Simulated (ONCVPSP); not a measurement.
## Building the ONCV potential for S (LDA (Perdew-Zunger), non-relativistic).

Input for ONCVPSP 4.0.1:

```
# ATOM AND REFERENCE CONFIGURATION
# atsym  z   nc   nv     iexc    psfile
  S 16.00    3    2        3      upf
#
#   n    l    f
    1    0    2.00
    2    0    2.00
    2    1    6.00
    3    0    1.50
    3    1    4.50
#
# PSEUDOPOTENTIAL AND OPTIMIZATION
# lmax
    2
#
#   l,   rc,      ep,       ncon, nbas, qcut
    0    1.20    0.00    3    6    6.30
    1    1.20    0.00    4    7    7.20
    2    1.35    0.14    4    8    7.90
#
# LOCAL POTENTIAL
# lloc, lpopt,  rc(5),   dvloc0
    1    5    1.20    0.00
#
# VANDERBILT-KLEINMAN-BYLANDER PROJECTORs
# l, nproj, debl
    0    2    3.70
    1    0    0.90
    2    2    2.70
#
# MODEL CORE CHARGE
# icmod, fcfact, rcfact
    3    4.50    1.55
#
# LOG DERIVATIVE ANALYSIS
# epsh1, epsh2, depsh
   -2.00    5.00    0.02
#
# OUTPUT GRID
# rlmax, drl
    6.00    0.01
#
# TEST CONFIGURATIONS
# ncnf
    4
# nvcnf
#   n    l    f
    2
    3    0    2.00
    3    1    4.00
#
    2
    3    0    2.00
    3    1    3.00
#
    2
    3    0    2.00
    3    1    2.00
#
    2
    3    0    1.00
    3    1    5.00
#
```

Command:

```bash
oncvpspnr.x < S.dat > S.out
```

Output (shortened: citation, most of the input echo, consistency checks and plot data are left out):

```
ONCVPSP  (Optimized Norm-Conservinng Vanderbilt PSeudopotential)
scalar-relativistic version 4.0.1

#   n    l    f        energy (Ha)
    1    0    2.00    -8.7816052E+01
    2    0    2.00    -7.7252255E+00
    2    1    6.00    -5.7762311E+00
    3    0    1.50    -6.4334388E-01
    3    1    4.50    -2.7179976E-01

Reference configufation results
  iterations    23
  all-electron total energy (Ha)   -3.96523860D+02

Begin loop to  construct optimized pseudo wave functions
and semi-local pseudopoentials for all angular momenta

   Wellstate for l =  0  n =  5
     eigenvalue =   3.0567
     asymptotic potential =   3.5567
     half-point radius =  2.9211

Calculating optimized projector #   1

 for l=   0

    Fraction of norm inside rc  0.223406
    Optimizing pswf for qcut=   6.30 a_B^-1,  ecut=  19.86 Ha
    Residual kinetic energy error=  1.04D-04 Ha

    Energy error per electron        Cutoff
         Ha          eV             Ha
         0.01000     0.27211        9.37
         0.00100     0.02721       13.14
         0.00010     0.00272       22.74
         0.00001     0.00027       98.44

Calculating optimized projector #   2

 for l=   0

    Fraction of norm inside rc  0.080720
    Optimizing pswf for qcut=   6.30 a_B^-1,  ecut=  19.86 Ha
    Residual kinetic energy error=  4.37D-03 Ha

    Energy error per electron        Cutoff
         Ha          eV             Ha
         0.01000     0.27211       11.88
         0.00100     0.02721       77.80
         0.00010     0.00272      125.91

Calculating optimized projector #   1

 for l=   1

    Fraction of norm inside rc  0.145620
    Optimizing pswf for qcut=   7.21 a_B^-1,  ecut=  25.97 Ha
    Residual kinetic energy error=  8.91D-04 Ha

    Energy error per electron        Cutoff
         Ha          eV             Ha
         0.01000     0.27211        4.35
         0.00100     0.02721       24.75
         0.00010     0.00272       92.66
         0.00001     0.00027      112.28

   Wellstate for l =  2  n =  3
     eigenvalue =   0.1400
     asymptotic potential =   0.6400
     half-point radius =  9.2040

   Wellstate for l =  2  n =  5
     eigenvalue =   2.8400
     asymptotic potential =   3.3400
     half-point radius =  3.4258

Calculating optimized projector #   1

 for l=   2

    Fraction of norm inside rc  0.041047
    Optimizing pswf for qcut=   7.91 a_B^-1,  ecut=  31.27 Ha
    Residual kinetic energy error=  3.15D-05 Ha

    Energy error per electron        Cutoff
         Ha          eV             Ha
         0.01000     0.27211       10.86
         0.00100     0.02721       20.23
         0.00010     0.00272       27.61
         0.00001     0.00027       60.44

Calculating optimized projector #   2

 for l=   2

    Fraction of norm inside rc  0.129781
    Optimizing pswf for qcut=   7.91 a_B^-1,  ecut=  31.27 Ha
    Residual kinetic energy error=  1.57D-03 Ha

    Energy error per electron        Cutoff
         Ha          eV             Ha
         0.01000     0.27211       24.71
         0.00100     0.02721       32.88
         0.00010     0.00272       72.24
         0.00001     0.00027      145.97

Construct Vanderbilt / Kleinmman-Bylander projectors

B matrix Hermiticity error, ll=   0
   1   2    1.1123E-07

  Orthonormal projector coefficients  1.0633E+01  6.0356E+00

B matrix Hermiticity error, ll=   2
   1   2    4.6261E-09

  Orthonormal projector coefficients -6.8148E+00 -2.9506E+00

Model core correction analysis
  based on d2Exc/dn_idn_j

d2excae - all-electron derivatives

   -3.363058D-02   -2.802535D-02
   -2.802633D-02   -2.605032D-02

d2excps - pseudofunction derivatives with no core correction

   -3.853144D-02   -3.128914D-02
   -3.129084D-02   -2.819384D-02

rms 2nd derivative error    3.532789E-03

rmatch, rhocmatch    0.9302    1.8904

Teter function model core charge with specified parameters

d2excps - pseudofunction derivatives with core correction

   -3.242608D-02   -2.717757D-02
   -2.717800D-02   -2.539108D-02

rms 2nd derivative error    9.115656E-04

Pseudoatom total energy   -9.993283

Diagnostic tests using Vanderbilt-Kleinman-Bylander pseudopotentials
  1 or more projectors used as specified by nproj input data

   l    rcore       rmatch      e in        delta e   norm test  slope test

   0   1.2030564   1.2395838  -0.6433439  -0.0000454   0.9999356   1.0001885
   0   1.2030564   1.2395838   3.0566561   0.0005050   0.9999827   0.9999827

   1   1.2030564   1.2395838  -0.2717998   0.0000000   1.0000000   1.0000000

   2   1.3559560   1.3971258   0.1400000  -0.0000001   1.0000000   1.0000000
   2   1.3559560   1.3971258   2.8400000   0.0000001   1.0000000   1.0000000

 Testing for bound ghosts
   n   l    E NL Schr. Eq   E Basis Diag.   E Cutoff

   1   0       -0.643389       -0.614238     85.76

 Testing for highly-localized positive-energy ghosts
       l    <radius>/rc     E Basis Diag.   E Cutoff

       0        0.939389        9.351606     85.76  WARNING - GHOST(+)

Test configuration 0

   n   l     f        eae           eps        diff
   1   0  2.0000  -87.81605197
   2   0  2.0000   -7.72522547
   2   1  6.0000   -5.77623106
   3   0  1.5000   -0.64334388   -0.64338932   -4.54D-05
   3   1  4.5000   -0.27179976   -0.27179976    0.00D+00

    Total energies and differences
      AE_ref= -3.96523860D+02  AE_tst= -3.96523860D+02  dif=  0.00D+00
      PS_ref= -9.99328320D+00  PS_tst= -9.99328320D+00  dif= -5.33D-15
      PSP excitation error=  5.33D-15

Test configuration 1

   n   l     f        eae           eps        diff
   1   0  2.0000  -87.79053880
   2   0  2.0000   -7.69986368
   2   1  6.0000   -5.75123724
   3   0  2.0000   -0.63095141   -0.63104578   -9.44D-05
   3   1  4.0000   -0.26181756   -0.26182809   -1.05D-05

    Total energies and differences
      AE_ref= -3.96523860D+02  AE_tst= -3.96709034D+02  dif= -1.85D-01
      PS_ref= -9.99328320D+00  PS_tst= -1.01784886D+01  dif= -1.85D-01
      PSP excitation error=  3.20D-05

Test configuration 2

   n   l     f        eae           eps        diff
   1   0  2.0000  -88.23048846
   2   0  2.0000   -8.13044905
   2   1  6.0000   -6.18289914
   3   0  2.0000   -1.01089021   -1.01081640    7.38D-05
   3   1  3.0000   -0.62091481   -0.62077434    1.40D-04

    Total energies and differences
      AE_ref= -3.96523860D+02  AE_tst= -3.96272591D+02  dif=  2.51D-01
      PS_ref= -9.99328320D+00  PS_tst= -9.74210331D+00  dif=  2.51D-01
      PSP excitation error=  8.98D-05

Test configuration 3

   n   l     f        eae           eps        diff
   1   0  2.0000  -88.76250180
   2   0  2.0000   -8.64358401
   2   1  6.0000   -6.69811352
   3   0  2.0000   -1.44270317   -1.44242950    2.74D-04
   3   1  2.0000   -1.03211152   -1.03181031    3.01D-04

    Total energies and differences
      AE_ref= -3.96523860D+02  AE_tst= -3.95449936D+02  dif=  1.07D+00
      PS_ref= -9.99328320D+00  PS_tst= -8.91968217D+00  dif=  1.07D+00
      PSP excitation error=  3.23D-04

Test configuration 4

   n   l     f        eae           eps        diff
   1   0  2.0000  -87.84069210
   2   0  2.0000   -7.74983162
   2   1  6.0000   -5.80044918
   3   0  1.0000   -0.65525860   -0.65524204    1.66D-05
   3   1  5.0000   -0.28141914   -0.28140209    1.71D-05

    Total energies and differences
      AE_ref= -3.96523860D+02  AE_tst= -3.96337510D+02  dif=  1.86D-01
      PS_ref= -9.99328320D+00  PS_tst= -9.80692186D+00  dif=  1.86D-01
      PSP excitation error= -1.14D-05
```

oncvpspnr.x prints “scalar-relativistic version” in its banner although the run is non-relativistic.

The run took about 2.1 s on one core of a shared server CPU.
